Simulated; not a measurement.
System: praseodymium atom, Pr (charge 0, quartet).

Basis-set convergence of Hartree-Fock and CCSD correlation energies (hartree) with the program. Conventions: valence correlation only, UHF/UKS for unpaired electrons, spin-orbit terms neglected. The frozen core is the preceding noble-gas configuration, with the filled d and f shells of earlier blocks. In def2 rows, elements after Kr have scalar-relativistic effective core potentials.

The UHF reference is spin-contaminated (<S^2> 0.43 over the pure value in the largest basis). The T1 diagnostic of CCSD in the largest basis is 0.073, which is high, so the coupled-cluster rows are less sure than usual.

```csv
basis,functions,E(HF),"E(corr, CCSD)"
def2-SVP,78,-515.31643,-0.04717
def2-TZVPP,102,-515.32944,-0.05199
def2-QZVPP,138,-515.33382,-0.05406
```

Question: Extrapolate the correlation energy of the two largest sets (X = 3 and 4) as X^-3.

Answer: E(corr) = (64·(-0.05406) - 27·(-0.05199))/37 = -0.0556 Eh, an estimate of the basis-set limit. The largest set recovers 97.3 % of it.
